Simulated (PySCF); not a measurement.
C₂H₆N (SMILES [CH2]CN), doublet, at a GFN2-xTB geometry.

Input for PySCF:
```python
from pyscf import gto, scf, dft

mol = gto.Mole()
mol.atom = '''
    C     1.18853712   -0.42423795   -0.00475233
    C     0.11863727    0.59050040   -0.00356732
    N    -1.21229979   -0.05001142    0.00719856
    H     1.48344962   -0.89295660    0.91586697
    H     1.45611355   -0.91757714   -0.92112399
    H     0.15672993    1.21860401   -0.89696538
    H     0.16753083    1.22769330    0.88264099
    H    -1.30480657   -0.63928977    0.82914715
    H    -1.31596525   -0.64396854   -0.81003784
'''
mol.basis = 'aug-cc-pvdz'
mol.spin = 1
mol.verbose = 4
mol.build()

mf = dft.UKS(mol)
mf.xc = 'camb3lyp'
mf.kernel()
```

Predict the number of basis functions from CAMB3LYP/aug-cc-pVDZ (PySCF).

123

Predict the Mulliken (on the basis functions themselves) charges in atom order from CAMB3LYP/aug-cc-pVDZ.

C1 0.91, C2 1.06, N3 -0.14, H4 -0.46, H5 -0.46, H6 -0.37, H7 -0.38, H8 -0.08, H9 -0.08

The strongly positive carbons and negative hydrogens are an artefact of Mulliken's partition with diffuse functions, not the real polarity of the bonds.

Give the dipole moment at the level CAMB3LYP/aug-cc-pVDZ.

1.08 D

These values belong to the state on which the SCF converged, which isn't shown to be the lowest.
